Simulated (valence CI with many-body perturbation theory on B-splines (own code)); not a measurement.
# Mt⁵⁺: E2, M1 decay

Calculated by configuration interaction combined with many-body perturbation theory (CI+MBPT): four valence electrons over a frozen Dirac-Fock core [Rn] 5f14, radial functions for each j: 9 s, 9 p, 10 d, 8 f, 5 g, 3 h, 1 i, with the one-electron correlation potential Σ1, the two-electron term Σ2, the three-electron term Σ3, Breit, model QED; selected CI, second order for the rest, scaled by the run's own slope (own B-spline code, finite nucleus).

No measured spectrum was set against this ion. As an estimate, terms of the open shell hold to 2 to 4 % of their energy, and close levels can change places; different configurations can be misplaced against each other by 1,000 to 8,000 cm⁻¹. Core correlation moves these levels by up to 14000 cm⁻¹, and in measured spectra 5 to 20 % of such shifts remained as error; rates that hang on mixing are uncertain with them. The start configuration was taken from a lighter ion of the sequence.

Lines 51 to 100 of 120 in falling wavelength, among levels below 14.890 eV, chosen from the decays that carry over 1 % of a level's rate. Wavelengths and rates use the calculated energies, so an error of 2000 cm⁻¹ moves a line at 447.5 nm by 9 % and its rate by three times that or more. Electric multipoles are in the length gauge, E1 and E2 with the static RPA response of the core. Weak lines are less certain than strong ones. Lines between different terms over intervals too small for the method are left out, as are lines whose strength nearly cancels.

Levels are named by their leading jj configuration (3d3/2^4 stands for four electrons in 3d with j = 3/2), which in mixed levels can hold well under half, so a name can repeat and another be missing. Letters in brackets count levels of one name in rising energy.

| λ vac (nm) | Upper | Lower | Type | A (s⁻¹) | Branch % |
| --- | --- | --- | --- | --- | --- |
| 447.5 | (6d3/2^2 6d5/2 7s) J=3 [a] | (6d3/2^2 6d5/2^2) J=3 [a] | M1 | 2.05e+00 | 1.1 |
| 432.6 | (6d3/2 6d5/2^3) J=3 [a] | (6d3/2^2 6d5/2^2) J=3 [a] | M1 | 1.73e+02 | 36.2 |
| 422.6 | (6d3/2^2 6d5/2^2) J=0 | (6d3/2^3 6d5/2) J=1 | M1 | 4.77e+02 | 100.0 |
| 410.8 | (6d3/2^2 6d5/2^2) J=6 | (6d3/2^3 6d5/2) J=4 | E2 | 7.28e-02 | 23.1 |
| 407.9 | (6d3/2^2 6d5/2 7s) J=2 [b] | (6d3/2^3 7s) J=2 | M1 | 1.02e+02 | 35.5 |
| 404.6 | (6d3/2^3 6d5/2) J=2 | (6d3/2^4) J=0 | E2 | 4.70e-01 | 2.6 |
| 404.1 | (6d3/2^2 6d5/2^2) J=3 [b] | (6d3/2^3 6d5/2) J=3 | M1 | 1.13e+01 | 9.5 |
| 403.4 | (6d3/2^2 6d5/2 7s) J=2 [a] | (6d3/2^2 6d5/2^2) J=1 | M1 | 2.69e+01 | 17.2 |
| 401.0 | (6d3/2^2 6d5/2 7s) J=3 [a] | (6d3/2^2 6d5/2^2) J=2 [a] | M1 | 8.59e+00 | 4.7 |
| 397.6 | (6d3/2^2 6d5/2^2) J=4 [c] | (6d3/2^2 6d5/2^2) J=3 [a] | M1 | 5.84e+01 | 29.7 |
| 394.9 | (6d3/2^2 6d5/2^2) J=4 [b] | (6d3/2^3 6d5/2) J=3 | M1 | 2.43e+01 | 63.8 |
| 393.3 | (6d3/2^2 6d5/2^2) J=2 [a] | (6d3/2^3 6d5/2) J=1 | M1 | 2.01e+02 | 77.8 |
| 389.0 | (6d3/2 6d5/2^3) J=3 [a] | (6d3/2^2 6d5/2^2) J=2 [a] | M1 | 2.48e+02 | 52.0 |
| 385.6 | (6d3/2 6d5/2^3) J=1 [a] | (6d3/2^2 6d5/2^2) J=1 | M1 | 9.60e+01 | 20.9 |
| 383.9 | (6d3/2^3 7s) J=1 | (6d3/2^3 6d5/2) J=2 | M1 | 1.02e+02 | 78.0 |
| 380.7 | (6d3/2^2 6d5/2^2) J=3 [b] | (6d3/2^3 6d5/2) J=4 | M1 | 9.25e+01 | 77.5 |
| 380.7 | (6d3/2^2 6d5/2^2) J=3 [b] | (6d3/2^3 6d5/2) J=4 | E2 | 1.76e+00 | 1.5 |
| 377.3 | (6d3/2^2 6d5/2^2) J=4 [c] | (6d3/2^2 6d5/2^2) J=4 [a] | M1 | 9.87e+01 | 50.2 |
| 372.5 | (6d3/2^2 6d5/2^2) J=4 [b] | (6d3/2^3 6d5/2) J=4 | M1 | 8.99e-01 | 2.4 |
| 368.3 | (6d3/2 6d5/2^3) J=5 | (6d3/2^2 6d5/2^2) J=4 [a] | M1 | 2.38e+01 | 15.9 |
| 362.0 | (6d3/2^2 6d5/2^2) J=2 [b] | (6d3/2^3 6d5/2) J=3 | M1 | 1.23e+01 | 10.7 |
| 350.4 | (6d3/2^2 6d5/2 7s) J=2 [b] | (6d3/2^2 6d5/2^2) J=1 | M1 | 1.70e+01 | 5.9 |
| 349.8 | (6d3/2^2 6d5/2^2) J=3 [b] | (6d3/2^3 6d5/2) J=2 | M1 | 8.75e+00 | 7.3 |
| 347.8 | (6d3/2 6d5/2^3) J=1 [a] | (6d3/2^2 6d5/2^2) J=2 [a] | M1 | 1.46e+02 | 31.8 |
| 347.6 | (6d3/2^2 6d5/2 7s) J=2 [b] | (6d3/2^2 6d5/2^2) J=3 [a] | M1 | 3.07e+01 | 10.7 |
| 343.1 | (6d3/2^2 6d5/2^2) J=2 [b] | (6d3/2^3 6d5/2) J=4 | E2 | 3.15e+00 | 2.7 |
| 342.9 | (6d3/2^2 6d5/2^2) J=4 [b] | (6d3/2^3 6d5/2) J=2 | E2 | 3.93e-01 | 1.0 |
| 327.7 | (6d3/2 6d5/2^3) J=1 [a] | (6d3/2^2 6d5/2^2) J=0 | M1 | 1.39e+02 | 30.3 |
| 317.8 | (6d3/2^2 6d5/2^2) J=2 [b] | (6d3/2^3 6d5/2) J=2 | M1 | 3.96e+01 | 34.6 |
| 317.8 | (6d3/2^2 6d5/2^2) J=2 [b] | (6d3/2^3 6d5/2) J=2 | E2 | 3.43e+00 | 3.0 |
| 315.9 | (6d3/2^2 6d5/2^2) J=2 [c] | (6d3/2^3 6d5/2) J=3 | M1 | 1.68e+02 | 69.6 |
| 309.9 | (6d3/2^3 7s) J=2 | (6d3/2^3 6d5/2) J=1 | M1 | 3.77e+01 | 57.8 |
| 289.3 | (6d3/2^3 7s) J=1 | (6d3/2^3 6d5/2) J=1 | E2 | 1.06e+01 | 8.1 |
| 289.3 | (6d3/2^3 7s) J=1 | (6d3/2^3 6d5/2) J=1 | M1 | 1.51e+00 | 1.1 |
| 288.8 | (6d3/2 6d5/2^3) J=4 | (6d3/2^3 6d5/2) J=3 | M1 | 7.47e+01 | 29.8 |
| 281.7 | (6d3/2^2 6d5/2^2) J=2 [c] | (6d3/2^3 6d5/2) J=2 | M1 | 3.72e+01 | 15.4 |
| 276.6 | (6d3/2 6d5/2^3) J=4 | (6d3/2^3 6d5/2) J=4 | M1 | 3.01e+00 | 1.2 |
| 263.1 | (6d3/2^2 6d5/2 7s) J=3 [a] | (6d3/2^3 6d5/2) J=3 | E2 | 9.69e+00 | 5.3 |
| 257.9 | (6d3/2 6d5/2^3) J=3 [a] | (6d3/2^3 6d5/2) J=3 | M1 | 7.38e+00 | 1.5 |
| 253.0 | (6d3/2^2 6d5/2 7s) J=3 [a] | (6d3/2^3 6d5/2) J=4 | M1 | 5.13e+00 | 2.8 |
| 250.1 | (6d3/2^2 6d5/2^2) J=2 [b] | (6d3/2^3 6d5/2) J=1 | M1 | 7.56e+00 | 6.6 |
| 250.1 | (6d3/2^2 6d5/2^2) J=2 [b] | (6d3/2^3 6d5/2) J=1 | E2 | 2.38e+00 | 2.1 |
| 245.8 | (6d3/2^2 6d5/2 7s) J=2 [a] | (6d3/2^3 6d5/2) J=3 | M1 | 1.64e+01 | 10.4 |
| 245.8 | (6d3/2^2 6d5/2 7s) J=2 [a] | (6d3/2^3 6d5/2) J=3 | E2 | 3.83e+00 | 2.4 |
| 245.0 | (6d3/2^2 6d5/2^2) J=4 [c] | (6d3/2^3 6d5/2) J=3 | M1 | 7.73e+00 | 3.9 |
| 245.0 | (6d3/2^2 6d5/2^2) J=4 [c] | (6d3/2^3 6d5/2) J=3 | E2 | 3.88e+00 | 2.0 |
| 241.1 | (6d3/2 6d5/2^3) J=5 | (6d3/2^3 6d5/2) J=3 | E2 | 5.62e+00 | 3.8 |
| 239.1 | (6d3/2 6d5/2^3) J=1 [a] | (6d3/2^3 6d5/2) J=3 | E2 | 9.65e+00 | 2.1 |
| 239.0 | (6d3/2^2 6d5/2 7s) J=3 [a] | (6d3/2^3 6d5/2) J=2 | E2 | 2.16e+00 | 1.2 |
| 237.0 | (6d3/2^2 6d5/2 7s) J=2 [a] | (6d3/2^3 6d5/2) J=4 | E2 | 1.97e+01 | 12.6 |

Timing: the run behind this took 7.7 min (wall time) on one thread of Intel Xeon at 2.3 GHz. The host was shared with other jobs, which can slow a run.
